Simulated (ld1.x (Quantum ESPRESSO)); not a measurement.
Se (Z = 34): ultrasoft pseudisation with revPBE, fully relativistic reference atom.

```json
{"Element": "selenium", "Generator": "ld1.x (Quantum ESPRESSO) 7.5", "Type": "ultrasoft", "Functional": "revPBE", "Relativity": "fully relativistic", "Frozen core": "[Ne] 3s2", "Valence charge": "22", "Reference configuration": "3p6 3d10 4s2 4p4", "Partial waves": "4s (bound): rcut 1.40, rcutus 1.55 bohr; 4s channel at 1.65 Ry: rcut 1.40, rcutus 1.55 bohr; 3p (bound): rcut 0.85, rcutus 1.05 bohr; 4p (bound): rcut 0.85, rcutus 1.05 bohr; 3d (bound): rcut 0.95, rcutus 1.10 bohr; 3d channel at -2.1 Ry: rcut 0.95, rcutus 1.10 bohr", "Local potential": "all-electron potential smoothed inside 1.40 bohr (lloc = -1)", "Core correction": "Bessel-smoothed model core inside 1.05 bohr", "Augmentation charge": "built from norm-conserving waves at rcut, not smoothed further"}
```

Open shells are filled in proportion to 2j + 1 (rel_dist='average').

All-electron outer shells of the reference configuration (revPBE, scalar-relativistic, ld1.x):

```json
{"shell": "2p", "level (eV)": "-1413.48", "outermost node (bohr)": "–", "outermost maximum (bohr)": "0.13"}
{"shell": "3s", "level (eV)": "-213.58", "outermost node (bohr)": "0.24", "outermost maximum (bohr)": "0.50"}
{"shell": "3p", "level (eV)": "-152.97", "outermost node (bohr)": "0.21", "outermost maximum (bohr)": "0.50"}
{"shell": "3d", "level (eV)": "-53.06", "outermost node (bohr)": "–", "outermost maximum (bohr)": "0.45"}
{"shell": "4s", "level (eV)": "-17.23", "outermost node (bohr)": "0.70", "outermost maximum (bohr)": "1.51"}
{"shell": "4p", "level (eV)": "-6.47", "outermost node (bohr)": "0.74", "outermost maximum (bohr)": "1.82"}
```

Results:

- Largest excitation error: +12252 meV (all-electron minus pseudo) for 3p6 3d10 4s2 4p0, out of 7 test configurations
- Lowest eigenvalue of the overlap operator: 0.11 (p1/2 channel)

A Bessel basis up to 400 Ry misses an occupied level by 1.74 Ry, so cutoffs and ghosts were not judged. The potential misses its own reference levels by up to 6.2 eV, so it is not fit for use.

Generation and tests took about 6.2 s on one core of a shared server CPU.
